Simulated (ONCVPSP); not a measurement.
## Pm (Z = 61): what ONCVPSP 4.0.1 does with a changed input

Command:

```bash
oncvpsp.x < Pm.dat > Pm.out
```

Input:

```
# ATOM AND REFERENCE CONFIGURATION
# atsym  z   nc   nv     iexc    psfile
  Pm 61.00    9    4  -116133      upf
#
#   n    l    f
    1    0    2.00
    2    0    2.00
    2    1    6.00
    3    0    2.00
    3    1    6.00
    3    2   10.00
    4    0    2.00
    4    1    6.00
    4    2   10.00
    4    3    5.00
    5    0    2.00
    5    1    6.00
    6    0    2.00
#
# PSEUDOPOTENTIAL AND OPTIMIZATION
# lmax
    3
#
#   l,   rc,      ep,       ncon, nbas, qcut
    0    2.00    0.00    3    6    5.30
    1    2.45    0.00    4    9    7.00
    2    2.65    0.22    4    7    4.20
    3    1.05    0.00    3    8   14.80
#
# LOCAL POTENTIAL
# lloc, lpopt,  rc(5),   dvloc0
    3    5    1.05    0.00
#
# VANDERBILT-KLEINMAN-BYLANDER PROJECTORs
# l, nproj, debl
    0    2    0.80
    1    2    2.30
    2    3    3.20
    3    0    3.40
#
# MODEL CORE CHARGE
# icmod, fcfact, rcfact
    1    0.50    0.00
#
# LOG DERIVATIVE ANALYSIS
# epsh1, epsh2, depsh
   -3.00    5.00    0.02
#
# OUTPUT GRID
# rlmax, drl
    1.00    0.01
#
# TEST CONFIGURATIONS
# ncnf
    4
# nvcnf
#   n    l    f
    4
    4    3    5.00
    5    0    2.00
    5    1    6.00
    6    0    1.00
#
    4
    4    3    5.00
    5    0    2.00
    5    1    6.00
    6    0    0.00
#
    4
    4    3    4.00
    5    0    2.00
    5    1    6.00
    6    0    0.00
#
    5
    4    3    5.00
    5    0    2.00
    5    1    6.00
    6    0    1.00
    6    1    1.00
#
```

This is an input that runs to its end, with one change: rlmax set to 1 bohr. The unchanged file is no sound one. Note: ghosts flagged at negative energy: s at -542.0 eV, p at -216.7 eV; GHOST(+) flagged for s at 110.9 eV, d at 201.1 eV. A true bound ghost makes a file unfit for plane-wave use.

Question: How does the run end?

Answer: The program refuses the input: "test_data: must have rlmax>rcmax".

```
ONCVPSP  (Optimized Norm-Conservinng Vanderbilt PSeudopotential)
scalar-relativistic version 4.0.1

test_data: must have rlmax>rcmax
ERROR: test_data found   1 ERROR; stopping
```
